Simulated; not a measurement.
Reactions of `NC[SiH2]O`.

Program: an electronic-structure code. Geometries: PBE0-D4/def2-TZVP. ΔE: electronic, gas phase. CCSD(T)/CBS is the MP2 limit (def2-TZVPP, def2-QZVPP) plus CCSD(T) − MP2 in def2-TZVPP, frozen cores. This one scheme is used for every species. Functionals use def2-TZVPP. B3LYP here is the variant with VWN-RPA as its local correlation; programs differ in this. For Br, Se outer-core shells are correlated without core-valence functions, which leaves a few kJ/mol of doubt a bond. Scalar relativity is left out up to krypton. One conformer a species, not always the lowest.

```
                                                   reaction  B3LYP-D4 (kcal/mol)  ωB97X-V (kcal/mol)  MP2/CBS(def2) (kcal/mol)  ωB97M-V (kcal/mol)  CCSD(T)/CBS(def2) (kcal/mol)
  `NC[SiH2]O` + `C[SiH](O)F` → `C[SiH](F)O[SiH2]O` + CH₃NH₂                -33.3               -32.1                     -32.9               -31.8                         -32.6
                                  `NC[SiH2]O` → `CO[SiH2]N`                -14.8               -13.9                     -13.7               -13.7                         -13.7
         `NC[SiH2]O` + `NC=[Se]` → `NC[SiH](N)O` + `C=[Se]`                 -6.7                -7.5                     -11.1                -8.6                         -11.6
        `NC[SiH2]O` + `F[Si]Br` → `NC[SiH](O)Br` + `F[SiH]`                 13.0                11.9                      12.2                12.8                          11.7
`NC[SiH2]O` + `O=COC[SiH2]S` → `O[SiH2]C[SiH2]S` + `NCOC=O`                -16.7               -17.3                     -18.3               -17.4                         -17.4
              `NC[SiH2]O` + `NC=O` → `O=CN[SiH2]O` + CH₃NH₂                -18.3               -18.2                     -19.5               -18.2                         -19.3
          `NC[SiH2]O` + `N[SiH3]` → `NC[SiH2]N` + `O[SiH3]`                  0.9                 1.1                       0.8                 1.1                           0.9
                                  `NC[SiH2]O` → `OCN[SiH3]`                 21.4                21.4                      24.1                22.5                          22.9
      `NC[SiH2]O` + `CC(O)(F)F` → `O[SiH2]C(O)(F)F` + `CCN`                  9.6                10.9                      11.3                11.2                          10.9
       `NC[SiH2]O` + `CS[SiH3]` → `NC[SiH2]S[SiH3]` + CH₃OH                 16.4                16.8                      17.9                17.3                          17.3
```

Largest T1 diagnostic: 0.017, for `NC=[Se]`.

Wall times of runs on species here (3 to 14 atoms): PBE0-D4/def2-TZVPP single point (26 runs), 0.3 to 6.5 s each on 2 to 4 threads, plus one NVIDIA H100 GPU for 3 of the runs; wB97X-V/def2-TZVPP single point (26 runs), 0.75 to 14 s each on 2 to 4 threads, plus one NVIDIA H100 GPU for 3 of the runs; MP2/def2-QZVPP single point (19 runs), 3.9 to 36 s each on 2 to 4 threads, plus one NVIDIA H100 GPU for 4 of the runs; PBE0-D4/def2-TZVP vibrational analysis (17 runs), 3.7 s to 2.7 min each on 2 to 4 threads. They ran on various AMD EPYC and Arm Neoverse processors (where recorded). Some hosts and some GPUs were shared, and the program was a development build.
